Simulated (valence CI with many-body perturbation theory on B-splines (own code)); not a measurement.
Results of a calculation; reference values are marked as such.
## Energy levels of Cm31+

Level of theory: relativistic CI+MBPT: five valence electrons over a frozen Dirac-Fock core [Kr] 4d10 4f14, radial functions for each j: 9 s, 9 p, 8 d, 6 f, 3 g, 1 h, with the one-electron correlation potential Σ1 (screened to all orders), the two-electron term Σ2, the three-electron term Σ3, Breit, model QED; selected single and double excitations, second order for the rest, scaled by the run's own slope (own B-spline code, finite nucleus).

No measured spectrum was set against this ion. As an estimate, large intervals hold to a few tenths of a per cent, small ones and those within an open d or f shell to about a per cent. The list stops below the first excitations out of the core.

Levels 1 to 10 of 10, with energies above the lowest level, (5s^2 5p1/2^2 5p3/2) J=3/2. "Leading %" is the weight of the configuration and term that name the level; weights of strongly mixed levels are sums over their largest components and can fall short, so below about 35 % the name and the second component can differ from the true leading terms, or belong to a minority configuration. In the jj column 3d3/2^4 stands for four electrons in 3d with j = 3/2.

```json
{"No.": "1", "Configuration": "5s2 5p3", "Term": "2P°", "J": "3/2", "E (eV)": "0.00", "Leading %": "48", "Leading jj": "5s^2 5p1/2^2 5p3/2 (99 %)", "g": "1.353", "Second component": "27 % 5s2 5p3 2D°"}
{"No.": "2", "Configuration": "5s2 5p3", "Term": "4S°", "J": "3/2", "E (eV)": "88.04", "Leading %": "55", "Leading jj": "5s^2 5p1/2 5p3/2^2 (99 %)", "g": "1.461", "Second component": "44 % 5s2 5p3 2D°"}
{"No.": "3", "Configuration": "5s2 5p3", "Term": "2D°", "J": "5/2", "E (eV)": "91.58", "Leading %": "99", "Leading jj": "5s^2 5p1/2 5p3/2^2 (99 %)", "g": "1.197", "Second component": ""}
{"No.": "4", "Configuration": "5s2 5p3", "Term": "2P°", "J": "1/2", "E (eV)": "96.16", "Leading %": "99", "Leading jj": "5s^2 5p1/2 5p3/2^2 (99 %)", "g": "0.662", "Second component": ""}
{"No.": "5", "Configuration": "5s2 5p2 5d", "Term": "2D", "J": "3/2", "E (eV)": "116.70", "Leading %": "40", "Leading jj": "5s^2 5p1/2^2 5d3/2 (99 %)", "g": "0.789", "Second component": "34 % 5s2 5p2 5d 4F"}
{"No.": "6", "Configuration": "5s2 5p2 5d", "Term": "2D", "J": "5/2", "E (eV)": "137.20", "Leading %": "32", "Leading jj": "5s^2 5p1/2^2 5d5/2 (96 %)", "g": "1.213", "Second component": "20 % 5s2 5p2 5d 4D"}
{"No.": "7", "Configuration": "5s 5p4", "Term": "4P", "J": "5/2", "E (eV)": "163.76", "Leading %": "68", "Leading jj": "5s 5p1/2^2 5p3/2^2 (94 %)", "g": "1.467", "Second component": "27 % 5s 5p4 2D"}
{"No.": "8", "Configuration": "5s 5p4", "Term": "2S", "J": "1/2", "E (eV)": "173.27", "Leading %": "60", "Leading jj": "5s 5p1/2^2 5p3/2^2 (95 %)", "g": "2.074", "Second component": "27 % 5s 5p4 4P"}
{"No.": "9", "Configuration": "5s 5p4", "Term": "2P", "J": "3/2", "E (eV)": "174.23", "Leading %": "44", "Leading jj": "5s 5p1/2^2 5p3/2^2 (92 %)", "g": "1.183", "Second component": "34 % 5s 5p4 2D"}
{"No.": "10", "Configuration": "5s2 5p3", "Term": "2P°", "J": "3/2", "E (eV)": "184.90", "Leading %": "51", "Leading jj": "5s^2 5p3/2^3 (99 %)", "g": "1.313", "Second component": "28 % 5s2 5p3 2D°"}
```

The ionisation energy to 5s2 5p2 3P_0 of the next ion comes out as 1011.2 eV (NIST: 1030 ± 50 eV (theoretical)). All 10 levels together are meant to be complete up to 197.78 eV.

Timing: the run behind this needed 2 min of wall time on one thread of Arm Neoverse V1. The host was shared with other jobs.
